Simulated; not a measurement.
Ac65+, 24 electrons, occupied as [Ar] 3d6.

All-electron calculation, non-relativistic Kohn-Sham, LDA (Slater exchange, Perdew-Wang correlation), spin-unpolarised, spherical densities, point nucleus; relativity is left out, which matters for an element this heavy. Program: a radial shooting solver on a logarithmic mesh with Libxc functionals.

Energy parts (eV):
| part | energy |
|---|---|
| total | -531854.26 |
| kinetic | 531785.08 |
| electron-nucleus | -1126889.09 |
| Hartree | 69508.45 |
| exchange-correlation | -6258.71 |

Orbitals (lengths in bohr, moments of r in powers of bohr; r(90%) holds 90 % of the orbital's charge):
1s: occ. 2; eigenvalue (eV) -98225.13; r(90%) 0.0302; <r^2> 0.0003861
2s: occ. 2; eigenvalue (eV) -20535.49; r(90%) 0.108; <r^2> 0.005877
2p: occ. 6; eigenvalue (eV) -20029.66; r(90%) 0.0962; <r^2> 0.004313
3s: occ. 2; eigenvalue (eV) -7978.123; r(90%) 0.246; <r^2> 0.03294
3p: occ. 6; eigenvalue (eV) -7755.993; r(90%) 0.238; <r^2> 0.02979
3d: occ. 6; eigenvalue (eV) -7369.592; r(90%) 0.211; <r^2> 0.02213

The highest occupied level is 3d at -7369.6 eV. The density falls to 0.001 e/bohr^3 at r = 0.52 bohr. Virial ratio -V/T = 2.00013. For comparison, the ionisation energy in NIST's Atomic Spectra Database is 7430 eV (theoretical). In exact Kohn-Sham theory the highest level is minus the ionisation energy, but local and semilocal functionals leave it too shallow, through self-interaction and a potential that decays too fast; potentials with the right tail come closer. Summed over all electrons, <r^2> = 0.4158 bohr^2, which gives a Langevin (diamagnetic) susceptibility term of -0.329 x 10^-6 cm^3/mol. The electron density at the nucleus is 5.056e+05 e/bohr^3.

Beside tabulated values, note that spin-unpolarised runs miss the spin-polarisation part of the exchange energy of open shells.

Cost: the calculation behind this took 0.07 s of wall time on one thread (processor not recorded).
